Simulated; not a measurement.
Problem. Calculated with a radial shooting solver on a logarithmic mesh with Libxc functionals: Dirac Kohn-Sham, PBE, spin-unpolarised, spherical densities, point nucleus. Each species is in its NIST ground configuration. Rank K, Rb, Fr, Li, Cs by mean radius of the outermost orbital (bohr), largest first.

Solution. Cs 5.69, Fr 5.52, Rb 5.25, K 5.01, Li 3.91.

Timing: 10 timed runs behind this took 0.03 to 0.22 s of wall time each (median 0.13 s), on one thread (processor not recorded).
